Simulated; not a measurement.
A set of 12 reactions (silylene extrusion), with CCSD(T)/CBS values in kJ/mol:

```json
{"reaction": "`CC[SiH3]` → H₂ + `CC[SiH]`", "ΔE": "253.9"}
{"reaction": "`C[SiH](O)[GaH2]` → `[CH3][GaH2]` + `O[SiH]`", "ΔE": "196.9"}
{"reaction": "`C[SiH](C)O[SiH3]` → `C[Si]C` + `O[SiH3]`", "ΔE": "351.3"}
{"reaction": "`CC[SiH](O)F` → `CCF` + `O[SiH]`", "ΔE": "419.3"}
{"reaction": "`N[SiH](O)Br` → `N[Si]Br` + H₂O", "ΔE": "229.4"}
{"reaction": "`C[SiH](C)O[SiH3]` → `CC` + `[SiH]O[SiH3]`", "ΔE": "252.3"}
{"reaction": "`CN[SiH2][AlH2]` → `C[NH][AlH2]` + `[SiH2]`", "ΔE": "168.6"}
{"reaction": "`C=C[SiH](C)S` → `C=C` + `C[Si]S`", "ΔE": "175.4"}
{"reaction": "`C=N[SiH2][GeH3]` → `C=[N][GeH3]` + `[SiH2]`", "ΔE": "287.4"}
{"reaction": "`O[SiH](O)[SiH3]` → `O[Si]O` + SiH₄", "ΔE": "121.6"}
{"reaction": "`C[Si](F)(Cl)Br` → `ClBr` + `C[Si]F`", "ΔE": "538.4"}
{"reaction": "`N[SiH2][Si](N)(F)F` → `N[SiH2]F` + `N[Si]F`", "ΔE": "117.6"}
```

Computed with an electronic-structure code on PBE0-D4/def2-TZVP structures; ΔE is electronic, products minus reactants. CCSD(T)/CBS is the MP2 limit (def2-TZVPP, def2-QZVPP) plus CCSD(T) − MP2 in def2-TZVPP, frozen cores. Small cases extrapolate CCSD(T) itself. DFT in def2-TZVPP. B3LYP here is the variant with VWN-RPA as its local correlation; programs differ in this. For Br, Ga, Ge outer-core shells are correlated without core-valence functions, which leaves a few kJ/mol of doubt a bond. Scalar relativity is left out up to krypton. Each species was taken in one conformer, which may not be the lowest.

**Question.** Give the mean, mean absolute and largest difference (level minus CCSD(T)/CBS, kJ/mol) for: PBE-D4, r2SCAN-D4, PBE0-D4, B3LYP-D4, ωB97X-V, B2PLYP, PBE, PBE0, B3LYP, CCSD/def2-TZVPP, CCSD(T)/def2-TZVPP, HF/def2-QZVPP, HF/CBS(def2), CCSD/CBS(def2). (Best estimate.)

**Answer.** The program gave:
```json
{"level": "PBE-D4", "mean": "-5.6", "mean absolute": "11.4", "largest": "-24.1"}
{"level": "r2SCAN-D4", "mean": "15.7", "mean absolute": "15.7", "largest": "24.3"}
{"level": "PBE0-D4", "mean": "9.4", "mean absolute": "10.0", "largest": "22.1"}
{"level": "B3LYP-D4", "mean": "-8.1", "mean absolute": "8.1", "largest": "-21.9"}
{"level": "ωB97X-V", "mean": "8.4", "mean absolute": "8.8", "largest": "13.7"}
{"level": "B2PLYP", "mean": "-9.2", "mean absolute": "9.3", "largest": "-14.6"}
{"level": "PBE", "mean": "-14.4", "mean absolute": "16.0", "largest": "-36.0"}
{"level": "PBE0", "mean": "1.6", "mean absolute": "7.6", "largest": "15.0"}
{"level": "B3LYP", "mean": "-22.1", "mean absolute": "22.1", "largest": "-41.3"}
{"level": "CCSD/def2-TZVPP", "mean": "-7.1", "mean absolute": "7.1", "largest": "-14.2"}
{"level": "CCSD(T)/def2-TZVPP", "mean": "-6.2", "mean absolute": "6.2", "largest": "-10.3"}
{"level": "HF/def2-QZVPP", "mean": "-8.3", "mean absolute": "12.9", "largest": "-23.7"}
{"level": "HF/CBS(def2)", "mean": "-8.3", "mean absolute": "13.0", "largest": "-23.6"}
{"level": "CCSD/CBS(def2)", "mean": "-1.0", "mean absolute": "1.7", "largest": "-3.9"}
```

The largest T1 diagnostic in the set is 0.016, for `O[SiH]` (customary mark 0.02).

CCSD(T)/CBS is a level of theory with its own doubt, and the functionals carry their triple-zeta basis error, so these figures describe this set and don't rank the functionals.

Wall-clock times of runs on species here (2 to 15 atoms): PBE-D4/def2-TZVPP single point (33 runs), 0.1 to 6.5 s each on 2 to 4 threads, plus one NVIDIA H100 GPU for 2 of the runs; B3LYP-D4/def2-TZVPP single point (33 runs), 0.1 to 12 s each on 2 to 4 threads, plus one NVIDIA H100 GPU for 2 of the runs; wB97X-V/def2-TZVPP single point (33 runs), 0.15 to 18 s each on 2 to 4 threads, plus one NVIDIA H100 GPU for 2 of the runs; PBE0-D4/def2-TZVP relaxation (33 runs), 0.15 s to 1.9 min each on 2 to 4 threads, plus one NVIDIA H100 GPU for 3 of the runs; MP2/def2-QZVPP single point (21 runs), 4.3 to 59 s each on 2 to 4 threads, plus one NVIDIA H100 GPU for 2 of the runs; PBE0-D4/def2-TZVP vibrational analysis (29 runs), 0.15 s to 6.3 min each on 2 to 4 threads, plus one NVIDIA H100 GPU for one of the runs. They ran on various AMD EPYC, Arm Neoverse and Intel Xeon processors (where recorded). Some hosts and some GPUs were shared with other jobs. The program was a development build.
